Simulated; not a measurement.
Values are calculated unless marked as measured or tabulated.
Polarisability of the actinium ion Ac3+, [Rn], at imaginary frequency. Code: a radial shooting solver on a logarithmic mesh with Libxc functionals. Model: scalar-relativistic Kohn-Sham, LB94 model potential, spin-unpolarised, spherical densities, finite nucleus; Fermi nuclear charge, rms radius 5.6697 fm. Response by self-consistent Sternheimer equations with the Hartree and adiabatic LDA kernel, the relativistic mass of each level held fixed and spin-orbit coupling left out.

w (hartree)  alpha1(iw) (bohr^3)  alpha2(iw) (bohr^5)
0.00266                    10.04                41.82
0.0143                     10.03                41.81
0.0360                     10.02                41.77
0.0697                     9.983                41.62
0.118                      9.884                41.24
0.186                      9.668                40.43
0.280                      9.240                38.82
0.413                      8.470                35.91
0.605                      7.240                31.23
0.892                      5.580                24.71
1.35                       3.780                17.13
2.12                       2.236                9.959
3.59                       1.132                4.607
6.94                      0.4364                1.550
17.5                      0.1027               0.2891

Static values: alpha1 = 10.04 bohr^3 (1.487 angstrom^3; uncoupled 17.06), alpha2 = 41.82 bohr^5, alpha3 = 318.1 bohr^7. C6 = 79.60, C8 = 1703, triple-dipole C9 = 570.5 atomic units. One-pole (London) frequency 4 C6 / (3 alpha1^2) = 1.054 hartree, against 1.752 for minus the highest occupied eigenvalue.

The run behind this needed 0.72 s on one thread (processor not recorded).
